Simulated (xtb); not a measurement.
C$_{8}$H$_{9}$, charge +1, singlet, geometry from GFN2-xTB (a state made from the parent by changing its charge), atoms displaced at random by about 0.05 Å a coordinate. Base run: GFN2-xTB in xtb.

The xtb input:
```
$ xtb mol.xyz --gfn 2 --chrg 1 --opt --json

# file mol.xyz
17

C      2.90909689    -0.12690807     0.33384547
C      1.50604175    -0.06459219     0.18872109
C      0.79815729    -0.13586391    -1.08946728
C     -0.59753283    -0.09647802    -1.18104871
C     -1.39160889     0.04656638    -0.14248358
C     -2.99144022     0.14885832    -0.25398452
C     -0.86488270     0.23471364     1.20248176
C      0.48217498     0.01589172     1.14620164
H      3.48603998    -0.24543872    -0.61301672
H      3.30773336    -0.98805575     0.95976118
H      3.39706537     0.75016455     0.81717065
H      1.41900982    -0.23739790    -1.89655240
H     -0.87839374    -0.08844173    -2.26526602
H     -3.22557516     1.13656840     0.10126473
H     -3.37194046    -0.63284121     0.41835217
H     -3.25294637     0.13062668    -1.22137917
H     -1.45615888     0.29942870     2.07259194
```

Base: optimiser steps 8.

A changed run: ΔE vs base (mEh) -54.543; optimiser steps 8.

**Question.** What was changed between the two runs?
A) alpb = cs2
B) opt level = tight
C) opt level = lax
D) opt level = crude
E) opt level = sloppy

**Answer.** A, alpb = cs2
